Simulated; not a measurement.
Born–Oppenheimer molecular dynamics of F2GeH4 (7 atoms, charge 0, multiplicity 1). It starts at the highest image of a converged band. Of that band: Neighbouring images differ by up to 1.5 eV, so the band resolves the path poorly. A vibrational analysis at the climbing image gives one clearly imaginary mode, 789i cm⁻¹: a first-order saddle point.

Computed with an electronic-structure code, RKS PBE-D4/def2-SVP.

```
ensemble                      : NVE (velocity Verlet)
time step                     : 0.5 fs
steps asked                   : 200
starting velocities drawn for : 100 K
seed                          : 9762
```

First frame:

```xyz
7
Properties=species:S:1:pos:R:3
Ge -0.188 0.014 -0.078
H -0.033 -0.823 1.520
H 1.249 0.570 0.028
F -0.967 1.250 -1.071
H -0.556 -1.290 -0.816
F -1.577 0.592 1.359
H -0.877 -0.197 1.749
```

(1) What does the run give?

(2) What happens to the structure?

(3) How do temperature and energy run in time?

## Answers

(1) The run went to its last step.

```yaml
steps_done: 200
time_covered: 100 fs
mean_temperature_over_the_second_half: 1410 K
spread_of_the_potential_energy_over_the_second_half: 8.0 meV per atom
mean_potential_energy_of_the_second_half_above_the_start: -120.9 meV per atom
```

The conserved energy stayed within 0.018 meV per atom of its start (net change 0 meV per atom), so the integration is sound. The kinetic energy rose, since the run started high on the potential surface and went downhill. It ends in pieces (FGeH3 + FH), so much of that is their flight and rotation, not heat. A run of 0.1 ps of so small a system gives no equilibrium averages. The orbitals stay closed-shell, which can raise the energy where a bond breaks towards radicals; this wasn't checked here.

(2) Between its relaxed ends the band would form Ge1–F6, H2–H7 and break Ge1–H2, F6–H7. These pairs go: Ge1–F6 2.08 → 4.05 Å, H2–H7 1.08 → 4.29 Å, Ge1–H2 1.81 → 1.56 Å, F6–H7 1.12 → 0.93 Å. In the last frame they stand as before the step (other bonds may differ from the relaxed reactants and products). It ends as FGeH3 + FH. Pairs count as bonded within 1.25 times the sum of covalent radii (0.12 Å more for H–H). The details hang on the random start.

(3) 
```csv
time (fs),T (K),potential energy less start (eV),conserved less start (meV/atom)
0.0,100,0.000,0.00
8.0,34,0.043,0.01
16.0,110,-0.006,0.01
24.0,275,-0.113,0.01
32.0,440,-0.219,0.01
40.0,701,-0.388,0.01
48.0,1053,-0.616,0.01
56.0,1302,-0.777,0.01
64.0,1469,-0.885,0.01
72.0,1451,-0.873,0.01
80.0,1466,-0.883,0.01
88.0,1446,-0.870,0.01
96.0,1354,-0.811,0.01
```

The run took 5.7 min on 1 thread of Arm Neoverse V2, on a shared host, peak memory 0.14 GiB.
